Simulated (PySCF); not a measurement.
**Atomic charges against the basis set**

Species: C₅H₄OS.
Atom-mapped SMILES: `[O:1]=[CH:2][c:3]1[cH:4][cH:5][s:6][cH:7]1` (hydrogens: H8 on C2; H9 on C4; H10 on C5; H11 on C7)

PBE0 throughout (PySCF), one geometry, spherical d and f functions. One conformer (not necessarily the lowest) at the PBE0-D3(BJ)/def2-SVP geometry, without solvent, vibrations or thermal averaging. The first 7 of 11 kinds of atom are listed.

Mulliken charges (e):

```json
{"basis": "STO-3G", "functions": "43", "O1": "-0.189", "C2": "+0.085", "C3": "-0.051", "C4": "-0.107", "C5": "-0.204", "S6": "+0.317", "C7": "-0.197"}
{"basis": "pcSseg-0", "functions": "75", "O1": "-0.466", "C2": "+0.328", "C3": "-0.283", "C4": "-0.087", "C5": "-0.590", "S6": "+0.517", "C7": "-0.480"}
{"basis": "6-31G", "functions": "75", "O1": "-0.391", "C2": "+0.187", "C3": "+0.012", "C4": "-0.033", "C5": "-0.590", "S6": "+0.561", "C7": "-0.554"}
{"basis": "6-31G*", "functions": "110", "O1": "-0.393", "C2": "+0.193", "C3": "+0.029", "C4": "-0.131", "C5": "-0.427", "S6": "+0.350", "C7": "-0.407"}
{"basis": "cc-pVDZ", "functions": "122", "O1": "-0.209", "C2": "+0.211", "C3": "-0.095", "C4": "+0.040", "C5": "-0.152", "S6": "+0.202", "C7": "-0.117"}
{"basis": "def2-SVP", "functions": "122", "O1": "-0.219", "C2": "+0.210", "C3": "-0.120", "C4": "+0.027", "C5": "-0.124", "S6": "+0.121", "C7": "-0.090"}
{"basis": "pcSseg-1", "functions": "146", "O1": "-0.359", "C2": "+0.377", "C3": "-0.316", "C4": "+0.017", "C5": "-0.280", "S6": "+0.304", "C7": "-0.185"}
{"basis": "aug-cc-pVDZ", "functions": "201", "O1": "-0.603", "C2": "+0.883", "C3": "+1.130", "C4": "+0.736", "C5": "-0.286", "S6": "+0.369", "C7": "-0.235"}
{"basis": "6-311+G(2d,p)", "functions": "221", "O1": "-0.391", "C2": "-0.035", "C3": "+0.667", "C4": "-0.959", "C5": "+0.130", "S6": "-0.172", "C7": "+0.223"}
{"basis": "def2-TZVP", "functions": "247", "O1": "-0.284", "C2": "+0.060", "C3": "+0.078", "C4": "-0.224", "C5": "-0.143", "S6": "+0.111", "C7": "-0.147"}
{"basis": "cc-pVTZ", "functions": "270", "O1": "-0.262", "C2": "+0.129", "C3": "+0.017", "C4": "-0.168", "C5": "-0.158", "S6": "+0.132", "C7": "-0.153"}
{"basis": "IGLO-III", "functions": "294", "O1": "-0.400", "C2": "+0.204", "C3": "+0.078", "C4": "-0.175", "C5": "-0.221", "S6": "+0.364", "C7": "-0.242"}
{"basis": "pcSseg-2", "functions": "315", "O1": "-0.375", "C2": "+0.266", "C3": "+0.028", "C4": "-0.205", "C5": "-0.045", "S6": "+0.152", "C7": "-0.053"}
```

IAO charges (e):

```json
{"basis": "STO-3G", "functions": "43", "O1": "-0.186", "C2": "+0.071", "C3": "-0.104", "C4": "-0.171", "C5": "-0.289", "S6": "+0.425", "C7": "-0.273"}
{"basis": "pcSseg-0", "functions": "75", "O1": "-0.359", "C2": "+0.213", "C3": "-0.098", "C4": "-0.170", "C5": "-0.304", "S6": "+0.341", "C7": "-0.272"}
{"basis": "6-31G", "functions": "75", "O1": "-0.373", "C2": "+0.208", "C3": "-0.084", "C4": "-0.176", "C5": "-0.304", "S6": "+0.343", "C7": "-0.277"}
{"basis": "6-31G*", "functions": "110", "O1": "-0.394", "C2": "+0.250", "C3": "-0.090", "C4": "-0.169", "C5": "-0.313", "S6": "+0.381", "C7": "-0.283"}
{"basis": "cc-pVDZ", "functions": "122", "O1": "-0.387", "C2": "+0.246", "C3": "-0.091", "C4": "-0.174", "C5": "-0.316", "S6": "+0.387", "C7": "-0.286"}
{"basis": "def2-SVP", "functions": "122", "O1": "-0.388", "C2": "+0.247", "C3": "-0.092", "C4": "-0.170", "C5": "-0.312", "S6": "+0.389", "C7": "-0.282"}
{"basis": "pcSseg-1", "functions": "146", "O1": "-0.401", "C2": "+0.253", "C3": "-0.095", "C4": "-0.174", "C5": "-0.320", "S6": "+0.394", "C7": "-0.288"}
{"basis": "aug-cc-pVDZ", "functions": "201", "O1": "-0.410", "C2": "+0.254", "C3": "-0.092", "C4": "-0.178", "C5": "-0.321", "S6": "+0.391", "C7": "-0.287"}
{"basis": "6-311+G(2d,p)", "functions": "221", "O1": "-0.412", "C2": "+0.255", "C3": "-0.092", "C4": "-0.177", "C5": "-0.328", "S6": "+0.407", "C7": "-0.293"}
{"basis": "def2-TZVP", "functions": "247", "O1": "-0.410", "C2": "+0.256", "C3": "-0.092", "C4": "-0.176", "C5": "-0.330", "S6": "+0.411", "C7": "-0.297"}
{"basis": "cc-pVTZ", "functions": "270", "O1": "-0.406", "C2": "+0.255", "C3": "-0.092", "C4": "-0.177", "C5": "-0.326", "S6": "+0.401", "C7": "-0.293"}
{"basis": "IGLO-III", "functions": "294", "O1": "-0.412", "C2": "+0.255", "C3": "-0.092", "C4": "-0.178", "C5": "-0.332", "S6": "+0.415", "C7": "-0.298"}
{"basis": "pcSseg-2", "functions": "315", "O1": "-0.411", "C2": "+0.256", "C3": "-0.092", "C4": "-0.176", "C5": "-0.329", "S6": "+0.407", "C7": "-0.295"}
```

Hirshfeld charges (e):

```
        basis  functions      O1      C2      C3      C4      C5      S6      C7
       STO-3G         43  -0.146  +0.092  -0.054  -0.061  -0.070  +0.180  -0.057
     pcSseg-0         75  -0.218  +0.117  -0.047  -0.067  -0.082  +0.143  -0.064
        6-31G         75  -0.235  +0.119  -0.040  -0.064  -0.080  +0.117  -0.060
       6-31G*        110  -0.237  +0.119  -0.035  -0.060  -0.075  +0.103  -0.051
      cc-pVDZ        122  -0.218  +0.112  -0.041  -0.064  -0.079  +0.130  -0.059
     def2-SVP        122  -0.226  +0.116  -0.043  -0.067  -0.081  +0.142  -0.060
     pcSseg-1        146  -0.232  +0.117  -0.044  -0.066  -0.081  +0.138  -0.060
  aug-cc-pVDZ        201  -0.236  +0.113  -0.047  -0.069  -0.085  +0.143  -0.063
6-311+G(2d,p)        221  -0.239  +0.113  -0.050  -0.067  -0.084  +0.143  -0.061
    def2-TZVP        247  -0.236  +0.113  -0.044  -0.066  -0.083  +0.137  -0.060
      cc-pVTZ        270  -0.232  +0.113  -0.042  -0.065  -0.082  +0.133  -0.060
     IGLO-III        294  -0.237  +0.111  -0.048  -0.070  -0.085  +0.154  -0.063
     pcSseg-2        315  -0.237  +0.113  -0.044  -0.067  -0.085  +0.144  -0.063
```

Problem. Which scheme is steadiest as the basis changes?

Solution. Largest range over the bases for any column: Hirshfeld 0.09 e, IAO 0.23 e, Mulliken 1.70 e. Hirshfeld charges move least and Mulliken charges most, counted in e. Without the minimal STO-3G basis the ranges are Hirshfeld 0.05, IAO 0.07, Mulliken 1.70 e.

Problem. How much do the charges still move between the two largest bases, IGLO-III and pcSseg-2?

Solution. At most, over all atoms: Mulliken 0.212 e, IAO 0.008 e, Hirshfeld 0.010 e.

Problem. What do the same runs give for the total energy, the frontier levels and the dipole moment?

Solution. 
| basis | energy (Eh) | HOMO (eV) | LUMO (eV) | μ (D) |
| --- | --- | --- | --- | --- |
| STO-3G | -658.1189 | -4.15 | 1.73 | 2.34 |
| pcSseg-0 | -664.7850 | -7.59 | -1.82 | 3.13 |
| 6-31G | -665.7481 | -7.30 | -1.56 | 3.21 |
| 6-31G* | -665.8616 | -7.14 | -1.45 | 3.04 |
| cc-pVDZ | -665.9086 | -7.23 | -1.56 | 2.95 |
| def2-SVP | -665.5669 | -7.35 | -1.64 | 3.03 |
| pcSseg-1 | -665.8378 | -7.44 | -1.80 | 3.18 |
| aug-cc-pVDZ | -665.9259 | -7.38 | -1.87 | 3.24 |
| 6-311+G(2d,p) | -665.9741 | -7.38 | -1.87 | 3.29 |
| def2-TZVP | -666.0017 | -7.37 | -1.81 | 3.21 |
| cc-pVTZ | -665.9962 | -7.34 | -1.76 | 3.14 |
| IGLO-III | -666.0024 | -7.37 | -1.82 | 3.29 |
| pcSseg-2 | -666.0074 | -7.41 | -1.87 | 3.26 |

The dipole is fixed by the density alone, so its range of 0.95 D shows that the density itself changes with the basis, not only its division among atoms.

Timing: 13 timed runs behind this (inputs of 11 atoms) took 3.4 to 47 s of wall time each (median 18 s), on one thread (processor not recorded). Of these: PBE0/STO-3G NMR shielding, 3.4 s; PBE0/6-31G NMR shielding, 6.8 s; PBE0/6-31G* NMR shielding, 9.8 s; PBE0/pcSseg-1 NMR shielding, 22 s; PBE0/cc-pVTZ NMR shielding, 27 s; PBE0/pcSseg-2 NMR shielding, 47 s. This isn't a like-for-like benchmark.
